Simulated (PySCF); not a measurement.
**A small calculation by hand: oscillator strength and radiative lifetime**

B(H)2(Cl)(NH3) (BClH5N), SMILES BCl.N (of its parts, which are bonded in the computed structure), neutral, multiplicity 1.

The structure is a stationary point at B3LYP-D3(BJ)/def2-TZVP.

TDDFT-CAM-B3LYP/def2-SVPD (PySCF) puts the first singlet state with f over 0.02 at 6.92 eV (vertical), with the transition dipole (0.321, 0.584, 0.000) in atomic units.

### Question
Find the oscillator strength, the wavelength and the radiative lifetime that this transition would have in vacuum if emission retraced absorption.

### Answer

|μ|² = 0.4441 au, so |μ| = 1.69 D. ΔE = 6.92/27.211 = 0.2543 hartree. f = (2/3) ΔE |μ|² = 0.075 (the program prints 0.075).
λ = 1239.84/6.92 = 179 nm; ν = 55814 cm⁻¹.
Einstein's coefficient A = 0.6670 ν² f s⁻¹ (ν in cm⁻¹) = 1.6e8 s⁻¹, so τ = 1/A = 6.4 ns. This state is S2; the lower singlet has f = 0.000. The figure is the radiative limit of this one transition; relaxation, internal conversion, crossing to triplets and a medium change what is measured.
